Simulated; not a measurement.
```yaml
crystal:
  periodic: [false, false, false]
  atoms:
    - {symbol: I, position_ang: [-0.235819, 0.381793, 2.590381]}
    - {symbol: In, position_ang: [0.013575, -0.015241, -0.005198]}
    - {symbol: I, position_ang: [1.264670, -2.159136, -0.896868]}
    - {symbol: I, position_ang: [-0.986926, 1.732285, -1.708616]}
basis:
  gaussian: {orbitals: def2-TZVPPP, fitting: {mean_field: cc-pVTZ-jkfit}}
hamiltonian: {xc: {name: PBE0-DH}, pseudopotentials: {relativity: scalar}}
output: {forces: true}
```

```sh
$ dft run in.yaml --threads 4 --pin off --events-out ev --progress --plain --max-ram 10444MiB
```

Output, abridged:

```
Error: <dir> can't be read: No such file or directory (os error 2)
```
